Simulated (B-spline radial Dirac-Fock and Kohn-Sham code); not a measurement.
## Auger decay of the L3 hole in At

System: neutral astatine in the configuration [Xe] 4f14 5d10 6s2 6p5.

Model: one-electron (LDA, Dirac) transition rates at Dirac-Fock energies. Program: a radial B-spline solver. Kinetic energies are configuration averages from the vacuum level; the two-hole energies are estimated from single-hole states.

```tsv
transition	kinetic energy (eV)	width (meV)	share (%)
L3-M1M3	6400.9	125	3.0
L3-M2M3	6708.1	215	5.2
L3-M3M3	7295.5	253	6.1
L3-M2M5	7333.4	96.1	2.3
L3-M3M4	7802.4	286	6.8
L3-M3M5	7929.4	381	9.1
L3-M4M5	8426.5	797	19.1
L3-M5M5	8550.8	506	12.1
L3-M3N2	9836.8	50.0	1.2
L3-M3N3	9988.3	101	2.4
L3-M3N4	10213.9	60.7	1.5
L3-M3N5	10242.4	79.1	1.9
L3-M5N3	10620.8	65.6	1.6
L3-M4N5	10753.9	120	2.9
L3-M5N4	10846.8	147	3.5
L3-M5N5	10876.2	175	4.2
```

The listed channels hold 83 % of the non-radiative rate. Summed by principal shells, of 4.18 eV in all: LMM 65.9 %, LMN 26.5 %, LMO 4.0 %, LNN 2.5 %, LNO 0.8 %.

Values without a named source are computed, but for edge energies of neutral atoms, which are taken from tables.
